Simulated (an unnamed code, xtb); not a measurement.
## C2HF2Na: which of two structures lies lower

Structure a is a singlet given by its coordinates and structure b is a singlet given by its coordinates. Both are isolated molecules in the gas phase, relaxed with B3LYP-D3(BJ)/def2-SVP.

a (Å):

| atom | x (Å) | y (Å) | z (Å) |
| --- | --- | --- | --- |
| C | -1.4537 | -0.2991 | -0.5326 |
| C | -0.2970 | 0.2394 | -0.1375 |
| F | -2.0964 | -1.1325 | 0.4190 |
| F | 0.3189 | 1.0384 | -1.0510 |
| Na | -0.4304 | -0.7804 | 1.9175 |
| H | -2.0447 | -0.2478 | -1.4508 |

Close contacts (Å): C1–C2 1.34, C1–F3 1.42, C1–Na5 2.70, C2–F4 1.36, C2–Na5 2.30, F3–Na5 2.27, C1–H6 1.09.

b (Å):

```
atom    x (Å)    y (Å)    z (Å)
   C  -1.3899   0.0332   0.0330
   C  -0.8363  -1.0287  -0.5586
   F  -0.3775   1.0194   0.4391
   F   0.4883  -1.2102  -0.7748
  Na  -2.3736   1.7796   1.0044
   H  -1.4463  -1.8604  -0.9241
```

Close contacts (Å): C1–C2 1.34, C1–F3 1.47, C1–Na5 2.23, C2–F4 1.35, F3–Na5 2.21, C2–H6 1.09.

Question: Estimate E(b) − E(a) at the level CCSD(T)/def2-TZVP.

Answer: Calculated at CCSD(T)/def2-TZVP: E(b) − E(a) = +2.7 kcal/mol, so structure a lies lower.

The same difference at several levels:

```csv
level,geometry,E(b) − E(a) (kcal/mol),departure from the last row (kcal/mol),"job, with rough time for the two"
B3LYP-D3(BJ)/def2-SVP,B3LYP-D3(BJ)/def2-SVP,+5.5,+2.8,"optimisation, 21 s"
HF/def2-TZVP,B3LYP-D3(BJ)/def2-SVP,+4.0,+1.3,part of the CCSD(T) run
MP2/def2-TZVP,B3LYP-D3(BJ)/def2-SVP,+2.6,0.0,part of the CCSD(T) run
CCSD(T)/def2-TZVP,B3LYP-D3(BJ)/def2-SVP,+2.7,,"single point, 2.6 min"
```

None of the levels shown reverses the order. The largest departure from CCSD(T)/def2-TZVP is that of B3LYP-D3(BJ)/def2-SVP, 2.8 kcal/mol. Levels run at GFN2-xTB geometries aren't shown.

With harmonic frequencies from B3LYP-D3(BJ)/def2-SVP (ideal gas, rigid rotor, one conformer each, 298.15 K, 1 atm): on the last row, ΔE + ΔZPE = +2.7, ΔH = +2.8, ΔG = +2.4 kcal/mol.

The correlated steps freeze 5 core orbitals; the last core shell of Na is correlated, in a basis made for valence electrons. Programs: unnamed code; the last row on 2 threads of Arm Neoverse V1 on a shared host.
